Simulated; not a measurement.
Program: an electronic-structure code.

Input file:

```yaml
accuracy: low
crystal:
  lattice:
    - [7.22, 0.0, 0.0]
    - [0.0, 5.105311, 0.0]
    - [0.0, 0.0, 18.105311]
  atoms:
    - { symbol: Cu, position: [0.0, 0.0, 0.0552324] }
    - { symbol: Cu, position: [0.5, 0.0, 0.0552324] }
    - { symbol: Cu, position: [0.0, 0.5, 0.0552324] }
    - { symbol: Cu, position: [0.5, 0.5, 0.0552324] }
    - { symbol: Cu, position: [0.25, 0.25, 0.1257271] }
    - { symbol: Cu, position: [0.75, 0.25, 0.1257271] }
    - { symbol: Cu, position: [0.25, 0.75, 0.1257271] }
    - { symbol: Cu, position: [0.75, 0.75, 0.1257271] }
    - { symbol: Cu, position: [0.00518598, -0.01051988, 0.20309186] }
    - { symbol: Cu, position: [0.50348825, -0.02572966, 0.2059149] }
    - { symbol: Cu, position: [0.01609221, 0.47346982, 0.20354465] }
    - { symbol: Cu, position: [0.49509488, 0.47246568, 0.19143866] }
    - { symbol: Cu, position: [0.27245632, 0.19682878, 0.29081783] }
    - { symbol: Cu, position: [0.74443135, 0.27059903, 0.27815459] }
    - { symbol: Cu, position: [0.23899014, 0.71159165, 0.26604582] }
    - { symbol: Cu, position: [0.76106661, 0.73330408, 0.280144] }
    - { symbol: Cu, position: [-0.03348399, 0.03015633, 0.33989434] }
    - { symbol: Cu, position: [0.54546507, -0.01539182, 0.35006403] }
    - { symbol: Cu, position: [0.01756114, 0.48760885, 0.33766659] }
    - { symbol: Cu, position: [0.49022419, 0.48419362, 0.34007458] }
    - { symbol: W, position: [0.24114097, -0.16841703, 0.39453702] }
basis:
  ecutwfc: 420.0
kpoints:
  mp_grid: { grid: [2, 3, 1] }
hamiltonian:
  xc: pbe
  pseudopotentials: { kind: paw, paw: { folder: soft_1 } }
scf:
  occupations: { method: fermi_dirac, width: 0.1 }
  lower_state_search: "off"
  max_iter: 59
md:
  timestep: 3
  n_steps: 25
  ensemble: nve
  temperature: 100000.0
  initial_velocities: maxwell_boltzmann
  seed: 190430
  constraints: [{ sites: [0, 1, 2, 3, 4, 5, 6, 7] }]
```

Command:

```bash
$ dft run input.yaml --threads 4 --pin off --max-ram 10240MiB --backend cpu --events-out ev --progress --plain --runs-dir out
```

Q: What happens when this is run, and what is wrong with the input?

A: The starting temperature is far beyond what bonds survive. The program accepted the input, but its numbers aren't properties of this system. The run was cut off at its time limit.

```
md step     0: t =     0.00 fs  T = 100000.0 K  F+E_penalty+E_count = -142877.32882635 eV  E_kin = 168.037999 eV  conserved = -142709.29082774 eV  (17 SCF iters)
md step     1: t =     3.00 fs  T = 98836.5 K  F+E_penalty+E_count = -142875.48436250 eV  E_kin = 166.082866 eV  conserved = -142709.40149629 eV  (15 SCF iters)
md step     2: t =     6.00 fs  T = 94633.3 K  F+E_penalty+E_count = -142868.83916881 eV  E_kin = 159.019968 eV  conserved = -142709.81920110 eV  (16 SCF iters)
md step     3: t =     9.00 fs  T = 84927.1 K  F+E_penalty+E_count = -142852.93708949 eV  E_kin = 142.709780 eV  conserved = -142710.22730976 eV  (17 SCF iters)
md step     4: t =    12.00 fs  T = 69914.0 K  F+E_penalty+E_count = -142826.71494838 eV  E_kin = 117.482066 eV  conserved = -142709.23288227 eV  (19 SCF iters)
Error: SIGTERM received: cancelled by the caller after 2 completed SCF iterations
```

Time and hardware: the PBE dynamics run behind this (21 atoms in its input) was stopped at its time limit after 4 min of wall time on 4 threads of Arm Neoverse V2, with a peak memory of 2.6 GiB. The host was shared, and the program was a development build.
